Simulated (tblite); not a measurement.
Cl$_{6}$In$_{2}$, singlet, geometry from GFN2-xTB (such geometries of metal compounds can be far from the true shape); GFN1-xTB run with tblite.

Here is a job for tblite.
```
$ tblite run mol.xyz --method gfn1 --charge 0 --spin 0 --json tblite.json --no-restart

# file mol.xyz
8

In     1.79213589    -0.01152494    -0.00829581
In    -1.79213589     0.01152494     0.00829581
Cl     0.01119462     1.74632090    -0.00771055
Cl     2.77807937    -0.00877940     2.04497948
Cl     2.75891222    -0.02682813    -2.07061025
Cl    -0.01119462    -1.74632090     0.00771055
Cl    -2.75891222     0.02682813     2.07061025
Cl    -2.77807937     0.00877940    -2.04497948
```

The log (banner, timings and long lists left out):

```
xTB calculator
 | screened Coulomb repulsion
 | Coulomb electrostatics
 |  * isotropic Klopman-Ohno-Mataga-Nishimoto electrostatics
 |  * onsite third-order electrostatics
 | DFT-D3(BJ) dispersion correction

halogen bonding energy    0.0000000000000E+00 Eh
repulsion energy          4.3289813567924E-02 Eh
dispersion energy        -7.1029278811714E-03 Eh
number of electrons       4.8000000000000E+01 e
integral cutoff           4.0000000000000E+01 bohr

------------------------------------------------------------
  cycle        total energy    energy error   density error
------------------------------------------------------------
      1     -28.85718729435  -2.8893374E+01   2.6346060E-01
      2     -28.86491179976  -7.7245054E-03   1.4444293E-01
      3     -28.86741472052  -2.5029208E-03   3.3995893E-02
      4     -28.86860955806  -1.1948375E-03   1.7117392E-02
      5     -28.86883881685  -2.2925879E-04   2.7875899E-04
      6     -28.86883880225   1.4603383E-08   1.4167834E-04
      7     -28.86883881401  -1.1762630E-08   1.0194923E-04
      8     -28.86883882537  -1.1355645E-08   6.4594197E-06
------------------------------------------------------------

electronic energy        -2.8905025711055E+01 Eh
total energy             -2.8868838825368E+01 Eh

Post processing:
 | Mayer-Wiberg bond orders

[Info] JSON dump of results written to 'tblite.json'
```
